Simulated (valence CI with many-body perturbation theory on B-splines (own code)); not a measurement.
# Questions on Fm⁵¹⁺

Level of theory: relativistic CI+MBPT: three valence electrons over a frozen Dirac-Fock core [Kr] 4d10, a basis of 7 s, 7 p, 7 d, 7 f, 4 g, 2 h functions for each j, with the one-electron correlation potential Σ1, the two-electron term Σ2, the three-electron term Σ3, Breit, model QED; selected CI, second order for the rest, scaled by the run's own slope (own B-spline code, finite nucleus).

No measured spectrum was set against this ion. As an estimate, large intervals hold to a few tenths of a per cent, small ones and those within an open d or f shell to about a per cent. The list stops below the first excitations out of the core.

Levels are named by their leading jj configuration (3d3/2^4 stands for four electrons in 3d with j = 3/2), which in mixed levels can hold well under half, so a name can repeat and another be missing.

Rates and lifetimes use the calculated energies. Strong lines usually hold to 10 to 20 %, long lifetimes can be off by a factor of two.

Q: What is the ground level?

A: (4f5/2^3) J=9/2, composition 59 % 4f3 4I° + 33 % 4f3 2H° + 6 % 4f3 2G°, g = 0.812.

Q: How well does LS coupling describe the low levels?

A: Among the lowest 20 levels the leading LS term, summed over configurations, holds 50 % on average. For single configurations the figures are 50 % in LS and 95 % in jj coupling. Terms mix most in the J = 9/2 level at 26.011 eV, where the leading one holds 35 %.

Q: What is the ionisation energy?

A: 2819.9 eV; NIST lists 2760 ± 140 eV (theoretical).

Cost: the run behind this needed 41 s of wall time on one thread of Intel Xeon at 2.3 GHz. The host was shared with other jobs, which can slow a run.
